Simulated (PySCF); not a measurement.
thienothiophene (C₆H₄S₂), singlet, geometry from GFN2-xTB.

Here is a job for PySCF.
```python
from pyscf import gto, scf, dft

mol = gto.Mole()
mol.atom = '''
    C     2.22003131   -0.07797162    0.44942758
    C     1.63481759    0.09787413   -0.76183178
    C     0.22889463    0.09082685   -0.64938130
    S    -1.09106418    0.25587010   -1.75177317
    C    -2.22003131    0.07797162   -0.44942758
    C    -1.63481759   -0.09787413    0.76183178
    C    -0.22889463   -0.09082685    0.64938130
    S     1.09106418   -0.25587010    1.75177317
    H     3.26754805   -0.11651960    0.67385468
    H     2.17150947    0.22543816   -1.68349378
    H    -3.26754805    0.11651960   -0.67385468
    H    -2.17150947   -0.22543816    1.68349378
'''
mol.basis = 'sto-3g'
mol.verbose = 4
mol.build()

mf = dft.RKS(mol)
mf.xc = 'pbe0'
mf.disp = 'd3zero'
mf.kernel()
```

### Question
What is the computed nuclear repulsion energy (PySCF with PBE0-D3ZERO/STO-3G)?

### Answer
478.0358 Eh

### Question
Estimate the HOMO-LUMO gap that PBE0-D3ZERO/STO-3G returns for this input.

### Answer
6.27 eV

### Question
Estimate the total energy that PBE0-D3ZERO/STO-3G returns for this input.

### Answer
-1015.3158 Eh

### Question
What HOMO energy does PBE0-D3ZERO/STO-3G give?

### Answer
-3.81 eV

### Question
Give the number of basis functions at the level PBE0-D3ZERO/STO-3G.

### Answer
52

### Question
What Mulliken (on the basis functions themselves) charges in atom order does PBE0-D3ZERO/STO-3G give?

### Answer
C1 -0.20, C2 -0.12, C3 -0.14, S4 0.28, C5 -0.20, C6 -0.12, C7 -0.14, S8 0.28, H9 0.09, H10 0.09, H11 0.09, H12 0.09
